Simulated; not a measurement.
Gas-phase electronic energies from the program, PBE0-D4/def2-TZVP geometries. CCSD(T)/CBS is the MP2 limit (def2-TZVPP, def2-QZVPP) plus CCSD(T) − MP2 in def2-TZVPP, frozen cores. DFT in def2-TZVPP. B3LYP here is the variant with VWN-RPA as its local correlation; programs differ in this. One conformer a species, not always the lowest.

Consider the cleavage of the Si–Si bond: `C=C[SiH2][SiH2]S` + `BNC` → `BN(C)[SiH2]S` + `C=C[SiH3]`.

`C=C[SiH2][SiH2]S`:

Z-matrix (Å, degrees):
```
Si
C 1 1.863
Si 1 2.342 2 107.0
H 1 1.488 2 109.3 3 117.8
H 1 1.490 2 110.8 3 -121.2
C 2 1.331 1 123.4 3 -101.0
H 2 1.089 1 118.4 3 76.0
S 3 2.145 1 107.1 2 52.6
H 3 1.486 1 113.3 2 168.5
H 3 1.490 1 111.1 2 -69.7
H 6 1.086 2 121.8 1 -3.1
H 6 1.087 2 122.1 1 177.5
H 8 1.346 3 93.9 1 -40.3
```

`BNC`:

```xyz
9

B     0.501   -0.092   -1.313
N     0.359   -0.382    0.032
C    -0.544    0.250    0.966
H    -0.180    0.768   -1.796
H     1.300   -0.710   -1.956
H     0.930   -1.105    0.441
H    -1.119    1.013    0.441
H    -1.244   -0.472    1.398
H    -0.002    0.731    1.786
```

`BN(C)[SiH2]S`:

```xyz
13

B     0.747    1.305    0.618
N     0.141    0.070    0.382
C    -0.262   -0.803    1.483
Si   -0.272   -0.581   -1.191
S     0.486    0.502   -2.848
H     0.946    1.644    1.752
H     1.051    2.005   -0.301
H    -0.028   -0.325    2.433
H    -1.338   -1.005    1.455
H     0.261   -1.764    1.437
H    -1.753   -0.686   -1.253
H     0.320   -1.937   -1.316
H    -0.299    1.575   -2.652
```

`C=C[SiH3]`:

Cartesian coordinates in Å:
```
C 0.902 -1.243 0.162
C 0.359 -0.276 -0.573
Si -0.795 1.004 0.125
H 0.695 -1.336 1.225
H 1.575 -1.984 -0.261
H 0.607 -0.238 -1.633
H -0.244 2.373 -0.066
H -0.982 0.746 1.577
H -2.116 0.954 -0.558
```

| level | ΔE (kJ/mol) | difference from CCSD(T)/CBS |
| --- | --- | --- |
| r2SCAN-D4 | -25.2 | 8.8 |
| PBE0-D4 | -17.1 | 16.9 |
| ωB97X-V | -31.5 | 2.5 |
| ωB97M-V | -36.9 | -2.9 |
| PBE | -11.2 | 22.8 |
| B3LYP | -28.6 | 5.4 |
| HF/def2-TZVPP | -46.6 | -12.6 |
| MP2/def2-TZVPP | -42.1 | -8.1 |
| CCSD/def2-TZVPP | -37.7 | -3.7 |
| CCSD(T)/def2-TZVPP | -36.2 | -2.2 |
| HF/def2-QZVPP | -47.7 | -13.7 |
| MP2/def2-QZVPP | -41.2 | -7.2 |
| SCS-MP2/def2-QZVPP | -43.1 | -9.1 |
| HF/CBS(def2) | -47.9 | -13.9 |
| MP2/CBS(def2) | -39.9 | -5.9 |
| CCSD/CBS(def2) | -35.5 | -1.5 |
| CCSD(T)/CBS | -34.0 | 0 |

Largest T1 diagnostic among the species: 0.012.

In def2-TZVPP, CCSD(T) changes the Hartree–Fock value by +10.4 kJ/mol (the triples alone add +1.5 kJ/mol) and MP2 changes it by +4.5 kJ/mol. From PBE to PBE0 (25 % exact exchange), in def2-TZVPP and without D4, ΔE moves by −6.2 kJ/mol.

CCSD(T)/CBS has its own doubt, a few kJ/mol and more with outer-core shells, so smaller differences from it don't rank the levels.

Wall-clock times of runs on species here (9 to 13 atoms): PBE0-D4/def2-TZVPP single point (4 runs), 0.85 to 5.5 s each; r2SCAN-D4/def2-TZVPP single point (4 runs), 1.5 to 7.5 s each; wB97X-V/def2-TZVPP single point (4 runs), 2.5 to 12 s each; PBE0-D4/def2-TZVP relaxation (4 runs), 4.7 to 65 s each; MP2/def2-QZVPP single point (4 runs), 4.6 to 53 s each; CCSD(T)/def2-TZVPP single point (4 runs), 10 s to 5 min each. They ran on 2 to 4 threads of Arm Neoverse V1 or Arm Neoverse V2 (where recorded). Some hosts were shared, so the times are rough. The program was a development build.
